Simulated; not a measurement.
Problem. Spin polarisation of the 4p2 shell in the selenium ion Se2+. Start: [Ar] 3d10 4s2 4p(up 1, down 1); electrons of 4p are moved from spin down to spin up, other shells keep equal spins. Method: scalar-relativistic Kohn-Sham, r2SCAN, spin-polarised, spherical densities, finite nucleus; meta-GGA in the generalised Kohn-Sham scheme; Fermi nuclear charge, rms radius of each element as measured or else 0.836 A^(1/3) + 0.57 fm; computed with a radial shooting solver on a logarithmic mesh with Libxc functionals. Estimate the energy gained and the exchange splitting at a moment of 2 Bohr magnetons.

Solution. At moment 2 the spin-polarisation energy is -1.509 eV and the 4p exchange splitting 3.180 eV, that is 1.590 eV per Bohr magneton; E = -I m^2/4 would give I = 1.509 eV.

Run times: two timed runs behind this took 0.14 s of wall time each, on one thread (processor not recorded).
